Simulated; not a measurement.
A set of 12 reactions (redistribution), with CCSD(T)/CBS values in kJ/mol:

```tsv
reaction	ΔE
`[NH2][SnH2][Cl]` + `C#[C][Zr]([Cl])([Cl])[Cl]` → `C#[C][SnH2][Cl]` + `[NH2][Zr]([Cl])([Cl])[Cl]`	-57.3
`F[SiH](F)N[SiH](Cl)Cl` + `[GeH3][I]` → `Cl[SiH](Cl)I` + `F[SiH](F)[NH][GeH3]`	61.3
`[Cl][GaH][Cl]` + `BCBr` → `[Cl][GaH][Br]` + `BCCl`	19.3
`CO[SiH2][O][GeH3]` + `C[B](F)[AlH2]` → `F[SiH2][O][GeH3]` + `CO[B](C)[AlH2]`	-46.9
`C[SiH2][AsH2]` + `[SiH3][SiH]1B[SiH2]1` → `C[SiH2][SiH]1B[SiH2]1` + `[SiH3][AsH2]`	2.2
`[OH][SnH]([F])[F]` + `[F][GeH2][C]1=CC1` → `[OH][Sn]([F])([F])[F]` + `[GeH3][C]1=CC1`	25.7
`C#[C][Al]([NH2])[F]` + `Cl[SiH]1C[SiH2]1` → `C#[C][AlH][NH2]` + `F[Si]1(Cl)C[SiH2]1`	59.9
`C[SiH2][AsH2]` + `COBBr` → `CO[AsH2]` + `C[SiH2]BBr`	217.1
`[SiH3][N]([SiH3])[AlH][Cl]` + `C[S][Mg][OH]` → `C[S][AlH][Cl]` + `[OH][Mg][N]([SiH3])[SiH3]`	12.5
`CC[SiH2][AlH2]` + `CN[SiH2]N` → `CC[SiH2]N` + `CN[SiH2][AlH2]`	27.3
`C[BH][AlH][SiH2]C` + `N[SiH2]F` → `C[BH][AlH2]` + `C[SiH2]N[SiH2]F`	-55.6
`C[S][Mg][F]` + `CO[SiH2]O[SiH3]` → `[F][Mg][O][SiH3]` + `CO[SiH2]SC`	15.2
```

Calculated with an electronic-structure code (gas phase, PBE0-D4/def2-TZVP geometries, no zero-point term in ΔE). CBS: MP2 limit from def2 TZ/QZ plus the TZ coupled-cluster correction, frozen cores. Functionals use def2-TZVPP. B3LYP here is the variant with VWN-RPA as its local correlation; programs differ in this. Elements past krypton have def2 core potentials. For As, Br, Ga, Ge, I, Mg, Sn, Zr outer-core shells are correlated without core-valence functions, which leaves a few kJ/mol of doubt a bond. Scalar relativity is left out up to krypton. Each species was taken in one conformer, which may not be the lowest. Close contacts that the SMILES don't draw, and that count in the energies: Br···B 2.32 Å in `BCBr`.

Problem. Give the mean, mean absolute and largest difference (level minus CCSD(T)/CBS, kJ/mol) for: r2SCAN-D4, B3LYP-D4, ωB97M-V, B2PLYP, PBE, r2SCAN, PBE0, B3LYP, HF/def2-TZVPP, MP2/def2-TZVPP, CCSD/def2-TZVPP, MP2/def2-QZVPP, SCS-MP2/def2-QZVPP, CCSD/CBS(def2). (An estimate is asked.)

Solution. Computed: 
```
             level  mean  mean absolute  largest
         r2SCAN-D4   2.1            2.7      7.2
          B3LYP-D4   1.7            4.0      8.1
           ωB97M-V   1.2            4.0      8.1
            B2PLYP   1.7            2.7      7.2
               PBE   1.9            4.3     24.3
            r2SCAN   2.1            2.7      7.7
              PBE0   2.7            3.5     16.8
             B3LYP   2.2            4.3      9.4
     HF/def2-TZVPP   2.6           10.9     25.1
    MP2/def2-TZVPP   1.4            2.8      7.3
   CCSD/def2-TZVPP   1.7            3.0      9.0
    MP2/def2-QZVPP   0.3            2.7     -8.2
SCS-MP2/def2-QZVPP  -0.5            1.6    -10.1
    CCSD/CBS(def2)   0.2            1.9     -4.9
```

The largest T1 diagnostic in the set is 0.016, for `C#[C][Zr]([Cl])([Cl])[Cl]` (customary mark 0.02).

CCSD(T)/CBS is a level of theory with its own doubt, and the functionals carry their triple-zeta basis error, so these figures describe this set and don't rank the functionals.

Wall-clock times of runs on species here (4 to 15 atoms): PBE0-D4/def2-TZVPP single point (47 runs), 0.85 to 17 s each on 2 to 4 threads, plus one NVIDIA H100 GPU for 4 of the runs; r2SCAN-D4/def2-TZVPP single point (47 runs), 1.5 to 17 s each on 2 to 4 threads, plus one NVIDIA H100 GPU for 4 of the runs; CCSD(T)/def2-QZVPP single point (2 runs), 6.5 to 13 s each on one NVIDIA H100 GPU, with 2 threads; wB97M-V/def2-TZVPP single point (47 runs), 2.8 to 32 s each on 2 to 4 threads, plus one NVIDIA H100 GPU for 4 of the runs; PBE0-D4/def2-TZVP relaxation (47 runs), 5.5 s to 2.4 min each on 2 to 4 threads, plus one NVIDIA H100 GPU for 4 of the runs; PBE0-D4/def2-TZVP vibrational analysis (34 runs), 13 s to 5.7 min each on 2 to 4 threads, plus one NVIDIA H100 GPU for 2 of the runs. They ran on various AMD EPYC, Arm Neoverse and Intel Xeon processors (where recorded). Some hosts and some GPUs were shared, and the program was a development build.
